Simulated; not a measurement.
`C[SiH2]B(N)F` + `S[SiH](Cl)Cl` → `C[SiH2]S[SiH](Cl)Cl` + `NBF`  (cleavage of the Si–B bond)

Computed with an electronic-structure code on PBE0-D4/def2-TZVP structures; ΔE is electronic, products minus reactants. CCSD(T)/CBS adds triple-zeta CCSD(T) − MP2 to the extrapolated MP2 energy (def2 sets, frozen cores). This one scheme is used for every species. DFT in def2-TZVPP. B3LYP here is the variant with VWN-RPA as its local correlation; programs differ in this. Each species was taken in one conformer, which may not be the lowest.

```tsv
level	ΔE (kJ/mol)	difference from CCSD(T)/CBS
PBE-D4	-90.7	8.8
PBE0-D4	-95.7	3.8
B3LYP-D4	-98.9	0.6
ωB97M-V	-100.3	-0.8
B2PLYP	-93.7	5.8
PBE	-81.7	17.8
PBE0	-87.4	12.1
B3LYP	-84.4	15.1
HF/def2-TZVPP	-94.5	5.0
MP2/def2-TZVPP	-108.6	-9.1
SCS-MP2/def2-TZVPP	-102.6	-3.1
CCSD/def2-TZVPP	-93.4	6.1
CCSD(T)/def2-TZVPP	-95.2	4.3
MP2/def2-QZVPP	-111.1	-11.6
HF/CBS(def2)	-94.7	4.8
CCSD/CBS(def2)	-97.7	1.8
CCSD(T)/CBS	-99.5	0
```

Largest T1 diagnostic among the species: 0.012.

From PBE to PBE0 (25 % exact exchange), in def2-TZVPP and without D4, ΔE moves by −5.7 kJ/mol. The D4 term adds −14.5 kJ/mol with B3LYP and −8.3 kJ/mol with PBE0; it sums over pairs of atoms, weighted by their polarisabilities, and B3LYP, whose exchange is more repulsive, gets the larger term.

CCSD(T)/CBS has its own doubt, a few kJ/mol and more with outer-core shells, so smaller differences from it don't rank the levels.

Wall times of runs on species here (6 to 12 atoms): PBE-D4/def2-TZVPP single point (4 runs), 0.45 to 2.4 s each on 2 to 4 threads, plus one NVIDIA H100 GPU for one of the runs; CCSD(T)/def2-QZVPP single point, 2.8 min on 2 threads. They ran on AMD EPYC 7R13 or Intel Xeon Platinum 8375C (where recorded). Some hosts and some GPUs were shared, so the times are rough. The program was a development build.
